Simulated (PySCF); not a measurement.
Compound: (Me)2Hf(OSiH2)2O, C2H10HfO3Si2 (singlet state).
Bonds: Hf1–C2, Hf1–C3, Hf1–O4, Hf1–O8, O4–Si5, Si5–O6, O6–Si7, Si7–O8. Hydrogens: H9, H10, H11 on C2; H12, H13, H14 on C3; H15, H16 on Si5; H17, H18 on Si7.

Level of theory: PBE0-D3(BJ)/def2-SVP geometry optimisation, gas phase, def2 core potentials past Kr in PySCF 2.14.0.

Task: How far are the bound atoms from Hf1?

Result: 4 atoms: O8 1.954 Å, O4 1.955 Å, C3 2.224 Å, C2 2.225 Å. The nearest atom not counted as bound is H10, at 2.81 Å (others tie with it).

Task: List the angles at Hf1.

Result: 
```csv
angle,degrees,distance of the outer atoms (Å)
C3–Hf1–O4,112.2,3.47
C2–Hf1–O8,112.1,3.47
C2–Hf1–O4,111.8,3.46
C3–Hf1–O8,111.7,3.46
C2–Hf1–C3,109.0,3.62
O4–Hf1–O8,99.9,2.99
```

Task: What is the shape at Hf1?

Result: Distorted tetrahedral: angles from 99.9° to 112.2°; τ4 = (360° − α − β)/141° = 0.96 with α and β the two widest (0 for a square, 1 for a tetrahedron).

Task: What are the other bond lengths?

Result: C2–H9 and 5 like bonds 1.106 Å; O4–Si5, Si7–O8 1.666 Å; Si5–O6, O6–Si7 1.663 Å; Si5–H15 and 3 like bonds 1.487 Å.

Task: Give some angles away from the centre.

Result: Hf1–O4–Si5 132.3°, O4–Si5–O6 107.9°, Si5–O6–Si7 139.8°.

Task: What are the rotational constants (commonest isotopes, rigid rotor)?

Result: A = 1464, B = 656.7, C = 569.4 MHz: an asymmetric top.

Point group: C2 (tolerance 0.08 Å). Charge 0, singlet. Whether it is a minimum is left open (no frequencies).

Time: 28 min of wall time; peak memory 0.84 GiB. Hardware: one thread of an Intel Xeon at 2.50 GHz, no GPU (shared host). That covers the optimisation of the geometry.
